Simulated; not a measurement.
`[CH3][GeH2][CH3]` + `C[S][Mg][SH]` → `C[S][Mg][S]C` + `[CH3][GeH3]`  (substitution at a C–Ge bond)

Computed with an electronic-structure code on PBE0-D4/def2-TZVP structures; ΔE is electronic, products minus reactants. CBS: MP2 limit from def2 TZ/QZ plus the TZ coupled-cluster correction, frozen cores. Functionals use def2-TZVPP. For Ge, Mg outer-core shells are correlated without core-valence functions, which leaves a few kJ/mol of doubt a bond. Scalar relativity is left out up to krypton. One conformer a species, not always the lowest.

```json
{"level": "ωB97M-V", "ΔE (kcal/mol)": "15.0"}
{"level": "B2PLYP", "ΔE (kcal/mol)": "14.7"}
```

Q: What does CCSD(T)/CBS give? (Estimate.)

A: Computed: +15.2 kcal/mol. The listed levels differ from it by -0.2, -0.5 kcal/mol.

Largest T1 diagnostic among the species: 0.010.

In def2-TZVPP, CCSD(T) changes the Hartree–Fock value by +1.5 kcal/mol (the triples alone add −0.1 kcal/mol) and MP2 changes it by +2.0 kcal/mol.

CCSD(T)/CBS has its own doubt, a few kJ/mol and more with outer-core shells, so smaller differences from it don't rank the levels.

Wall-clock times of runs on species here (8 to 11 atoms): PBE0-D4/def2-TZVPP single point (4 runs), 2.8 to 5.5 s each; PBE0-D4/def2-TZVP vibrational analysis (3 runs), 84 s to 4.2 min each. They ran on 2 to 4 threads of AMD EPYC 7R13 or Intel Xeon 6975P-C (where recorded). Some hosts were shared with other jobs. The program was a development build.
